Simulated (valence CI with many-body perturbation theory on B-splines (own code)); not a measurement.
Results of a calculation; reference values are marked as such.
**Ds⁷⁷⁺: magnetic and hyperfine properties of the levels**

Method: relativistic CI+MBPT: five valence electrons over a frozen Dirac-Fock core [Ar] 3d10, radial functions for each j: 9 s, 9 p, 8 d, 6 f, 3 g, 1 h, with the one-electron correlation potential Σ1 (screened to all orders), the two-electron term Σ2, the three-electron term Σ3, Breit, model QED; selected single and double excitations, second order for the rest (own B-spline code, finite nucleus).

The last digits are not significant, and no measured levels were compared; by estimate large intervals hold to a few tenths of a per cent, small ones and those within an open d or f shell to about a per cent. Among the levels kept, up to 600 cm⁻¹ of a level comes from second order outside the variational space, and about a tenth of that is noise between levels of different J, which matters for small intervals.

A/g_I is the dipole constant over the nuclear g factor μ/I (μ in nuclear magnetons, uniformly magnetised nucleus), B/Q the quadrupole constant per barn. Both hold the static response of the core; the bare values leave it out. Large factors of s and p1/2 electrons are usually good to 5 to 10 %; those of open d and f shells near neutrality can be off by tens of per cent, and small factors of p3/2, d and f electrons come from cancelling terms and can be off by a factor of two or in sign, in half-filled shells by more. B is blank for J = 1/2, where it vanishes, and for nearly pure S terms. Energies count from the lowest level.

Levels are named by their leading jj configuration (3d3/2^4 stands for four electrons in 3d with j = 3/2), which in mixed levels can hold well under half, so a name can repeat and another be missing. Letters in brackets count levels of one name in rising energy.

| Level | E (Ry) | g | A/g_I (MHz) | A/g_I bare | B/Q (MHz/b) | B/Q bare |
| --- | --- | --- | --- | --- | --- | --- |
| (4s^2 4p1/2^2 4p3/2) J=3/2 | 0.00 | 1.326 | 276000 | 265000 | 649000 | 635000 |
| (4s^2 4p1/2^2 4d3/2) J=3/2 | 21.37 | 0.782 | 149000 | 150000 | 124000 | 123000 |
| (4s^2 4p1/2^2 4d5/2) J=5/2 | 33.80 | 1.189 | 52900 | 53600 | 96900 | 94700 |
| (4s^2 4p1/2^2 4f5/2) J=5/2 | 56.57 | 0.845 | 34300 | 38200 | 17500 | 13700 |
| (4s^2 4p1/2^2 4f7/2) J=7/2 | 60.58 | 1.132 | 16800 | 18600 | 12400 | 5760 |
| (4s^2 4p1/2 4p3/2^2) J=3/2 | 61.84 | 1.455 | -1220000 | -1190000 | 23900 | 23400 |
| (4s^2 4p1/2 4p3/2^2) J=5/2 | 62.50 | 1.183 | 1770000 | 1720000 | 3080 | 3070 |
| (4s^2 4p1/2 4p3/2^2) J=1/2 | 63.37 | 0.645 | 7750000 | 7570000 |  |  |
| (4s 4p1/2^2 4p3/2^2) J=5/2 | 77.09 | 1.454 | 3810000 | 3710000 | 68300 | 66900 |
| (4s 4p1/2^2 4p3/2^2) J=1/2 | 79.05 | 1.999 | 1.76e+07 | 1.71e+07 |  |  |
| (4s 4p1/2^2 4p3/2^2) J=3/2 | 79.16 | 1.177 | -3090000 | -3020000 | -43300 | -42500 |
| (4s^2 4p1/2 4p3/2 4d3/2) J=5/2 [a] | 83.02 | 0.958 | 1330000 | 1300000 | -55900 | -54100 |
| (4s^2 4p1/2 4p3/2 4d3/2) J=3/2 [a] | 83.16 | 0.885 | 1270000 | 1240000 | -384000 | -375000 |
| (4s^2 4p1/2 4p3/2 4d3/2) J=1/2 [a] | 83.17 | 0.190 | 3350000 | 3280000 |  |  |
| (4s^2 4p1/2 4p3/2 4d3/2) J=7/2 | 83.72 | 1.005 | 1290000 | 1260000 | 761000 | 746000 |
| (4s^2 4p1/2 4p3/2 4d3/2) J=5/2 [b] | 85.66 | 1.134 | -424000 | -415000 | 702000 | 687000 |
| (4s^2 4p1/2 4p3/2 4d3/2) J=3/2 [b] | 85.99 | 1.182 | -68700 | -69400 | 54300 | 52400 |
| (4s^2 4p1/2 4p3/2 4d3/2) J=1/2 [b] | 86.07 | 1.668 | 2710000 | 2640000 |  |  |
| (4s^2 4p1/2 4p3/2 4d5/2) J=7/2 [a] | 94.44 | 1.302 | -708000 | -692000 | 702000 | 687000 |
| (4s^2 4p1/2 4p3/2 4d5/2) J=9/2 | 95.18 | 1.174 | 982000 | 959000 | 740000 | 723000 |
| (4s^2 4p1/2 4p3/2 4d5/2) J=3/2 [a] | 95.38 | 1.316 | -1450000 | -1410000 | -265000 | -259000 |
| (4s^2 4p1/2 4p3/2 4d5/2) J=5/2 [a] | 95.63 | 1.100 | 1510000 | 1470000 | -471000 | -461000 |
| (4s^2 4p1/2 4p3/2 4d5/2) J=5/2 [b] | 96.74 | 1.295 | -825000 | -806000 | -22600 | -22000 |
| (4s^2 4p1/2 4p3/2 4d5/2) J=7/2 [b] | 97.00 | 1.134 | 1200000 | 1180000 | -65300 | -63700 |
| (4s^2 4p1/2 4p3/2 4d5/2) J=3/2 [b] | 97.33 | 0.936 | 2480000 | 2430000 | 65500 | 64100 |
| (4s^2 4p1/2 4p3/2 4d5/2) J=1/2 | 97.47 | 1.218 | -2570000 | -2510000 |  |  |
| (4s 4p1/2^2 4p3/2 4d3/2) J=5/2 [a] | 98.21 | 1.233 | 2880000 | 2810000 | 224000 | 219000 |
| (4s 4p1/2^2 4p3/2 4d3/2) J=3/2 [a] | 98.27 | 1.234 | 1280000 | 1250000 | 14600 | 13500 |
| (4s 4p1/2^2 4p3/2 4d3/2) J=1/2 [a] | 98.33 | 2.262 | 9360000 | 9120000 |  |  |
| (4s 4p1/2^2 4p3/2 4d3/2) J=7/2 | 98.93 | 1.208 | 2770000 | 2700000 | 753000 | 738000 |
| (4s 4p1/2^2 4p3/2 4d3/2) J=3/2 [b] | 100.10 | 1.005 | 1510000 | 1470000 | -345000 | -338000 |
| (4s 4p1/2^2 4p3/2 4d3/2) J=5/2 [b] | 100.63 | 0.925 | -1370000 | -1340000 | 440000 | 432000 |
| (4s 4p1/2^2 4p3/2 4d3/2) J=1/2 [b] | 100.75 | 0.540 | 3050000 | 2990000 |  |  |
| (4s^2 4p1/2 4d3/2^2) J=5/2 | 104.89 | 0.758 | 1590000 | 1560000 | 36100 | 35400 |
| (4s^2 4p1/2 4d3/2^2) J=1/2 | 107.31 | 0.641 | 7700000 | 7520000 |  |  |
| (4s^2 4p1/2 4d3/2^2) J=3/2 | 107.89 | 0.805 | -1370000 | -1340000 | -15600 | -15300 |
| (4s 4p1/2^2 4p3/2 4d5/2) J=9/2 | 109.42 | 1.326 | 2130000 | 2080000 | 742000 | 726000 |
| (4s 4p1/2^2 4p3/2 4d5/2) J=5/2 [a] | 110.68 | 1.359 | 3450000 | 3370000 | -378000 | -369000 |
| (4s 4p1/2^2 4p3/2 4d5/2) J=7/2 [a] | 111.27 | 1.255 | 924000 | 902000 | 405000 | 396000 |
| (4s 4p1/2^2 4p3/2 4d5/2) J=3/2 [a] | 111.48 | 1.109 | -2260000 | -2200000 | -372000 | -363000 |

The run behind this took 4.2 min on one thread of Arm Neoverse V1. The host was shared with other jobs, which can slow a run.
